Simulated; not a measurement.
Program: an electronic-structure code.

Input:

```yaml
crystal:
  periodic: [false, false, false]
  atoms:
    - { symbol: Se, position_ang: [-2.58693, -0.215829, -0.084571] }
    - { symbol: C, position_ang: [-0.832999, -0.192174, -0.018279] }
    - { symbol: Al, position_ang: [0.948468, 0.477208, -0.035849] }
    - { symbol: S, position_ang: [0.341254, -1.594507, 0.212435] }
    - { symbol: H, position_ang: [2.180106, 1.451702, -0.115136] }
magnetization:
  spin_polarized: true
basis:
  gaussian: { orbitals: def2-SVP }
hamiltonian:
  xc: r2scan
  dispersion: d4
neb:
  order_check: false
  images: 6
  f_tol: 0.05
  max_iterations: 8
  climbing: false
  final_atoms:
    - { symbol: Se, position_ang: [-0.74721886, 1.42035114, -0.22677672] }
    - { symbol: C, position_ang: [-0.24734799, -0.319795, 0.02161741] }
    - { symbol: Al, position_ang: [-0.82486451, -2.28720845, 0.25717421] }
    - { symbol: S, position_ang: [1.28119605, -0.9662687, 0.16704714] }
    - { symbol: H, position_ang: [0.58813431, 2.07932102, -0.26046205] }
  initial_path: idpp
  optimiser: bfgs
```

Launched with:

```bash
$ dft run input.yaml --threads 2 --pin off --max-ram 3072MiB --backend cpu --events-out ev --progress --plain --runs-dir out
```

Problem. Does this input run?

Solution. The input was rejected before any iteration.

```
Error: YAML parse error: error: line 29 column 14: unknown variant `bfgs`, expected one of quadratic_models, fire, lbfgs
  --> <input>:29:14
   |
27 |     - { symbol: H, position_ang: [0.58813431, 2.07932102, -0.26046205] }
28 |   initial_path: idpp
29 |   optimiser: bfgs
   |              ^ unknown variant `bfgs`, expected one of quadratic_models, fire, lbfgs
```

Time and hardware: the r2SCAN-D4/def2-SVP path search behind this (5 atoms in its input) lasted 0.02 s of wall time on 2 threads of Intel Xeon 6975P-C (Granite Rapids). The host was shared, and the program was a development build.
